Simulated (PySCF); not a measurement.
Cartesian coordinates (Å):
```xyz
13

Os    -0.0012    -0.0002    -0.0045
O      2.7385     1.5285    -0.4217
C      1.7645     0.9849    -0.2734
O      1.3616    -2.6988    -0.9415
C      0.8771    -1.7394    -0.6084
O     -2.7411    -1.5287     0.4127
C     -1.7670    -0.9854     0.2644
O      0.8073    -0.6320     2.9896
C      0.5198    -0.4073     1.9251
O     -0.8094     0.6312    -2.9987
C     -0.5221     0.4067    -1.9342
O     -1.3641     2.6982     0.9325
C     -0.8795     1.7388     0.5994
```
Charge +2, spin multiplicity 1.

Problem. What HOMO, HOMO–LUMO gap and LUMO does TPSSh-D3(BJ)/def2-TZVP // r2SCAN-D4/def2-SVP in PySCF give?

Solution. 
| Property | Result |
|---|---|
| HOMO | -18.48 eV |
| HOMO–LUMO gap | 6.58 eV |
| LUMO | -11.91 eV |
